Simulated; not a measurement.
Results of a calculation; reference values are marked as such.
Species: Rf II. Configuration: [Rn] 5f14 6d1 7s2.

Level of theory: Dirac Kohn-Sham, LDA (Slater exchange, Perdew-Wang correlation), spin-unpolarised, spherical densities, finite nucleus; open shells are shared between the two j in proportion to 2j + 1; Fermi nuclear charge, rms radius 5.95 fm (estimated from 0.836 A^(1/3) + 0.57 fm) (a radial shooting solver on a logarithmic mesh with Libxc functionals).

Energy parts (eV):
total: -1052922.53
kinetic: 1396152.20
electron-nucleus: -2817296.61
Hartree: 384187.27
exchange-correlation: -15965.39

Orbitals (lengths in bohr, moments of r in powers of bohr):
orbital,occ.,eigenvalue (eV),<r>
1s1/2,2,-157018.2,0.01125
2s1/2,2,-30813.29,0.04628
2p1/2,2,-29913.00,0.03663
2p3/2,4,-22729.03,0.04864
3s1/2,2,-8076.881,0.1215
3p1/2,2,-7648.113,0.1130
3p3/2,4,-5941.024,0.1345
3d3/2,4,-5264.862,0.1151
3d5/2,6,-4947.472,0.1211
4s1/2,2,-2205.424,0.2614
4p1/2,2,-2001.824,0.2576
4p3/2,4,-1530.092,0.2979
4d3/2,4,-1209.253,0.2905
4d5/2,6,-1127.610,0.3018
4f5/2,6,-704.5176,0.2827
4f7/2,8,-681.3117,0.2880
5s1/2,2,-528.9057,0.5257
5p1/2,2,-442.1146,0.5385
5p3/2,4,-314.9015,0.6223
5d3/2,4,-187.9933,0.6729
5d5/2,6,-169.4258,0.7008
5f5/2,6,-27.3682,0.9285
5f7/2,8,-24.3729,0.9585
6s1/2,2,-85.2878,1.144
6p1/2,2,-58.1978,1.258
6p3/2,4,-37.5753,1.532
6d3/2,0.4,-10.3973,2.339
6d5/2,0.6,-9.2691,2.510
7s1/2,2,-12.7348,3.017

The highest occupied level is 6d5/2 at -9.269 eV. For comparison, the ionisation energy in NIST's Atomic Spectra Database is 14.35 eV (theoretical). In exact Kohn-Sham theory the highest level is minus the ionisation energy, but local and semilocal functionals leave it too shallow, through self-interaction and a potential that decays too fast; potentials with the right tail come closer. Summed over all electrons, <r^2> = 71.40 bohr^2, which gives a Langevin (diamagnetic) susceptibility term of -56.5 x 10^-6 cm^3/mol. The density falls to 0.001 e/bohr^3 at r = 4.55 bohr.

Beside tabulated values, note that spin-unpolarised runs miss the spin-polarisation part of the exchange energy of open shells.

Time and hardware: the run behind this took 0.17 s on one thread (processor not recorded).
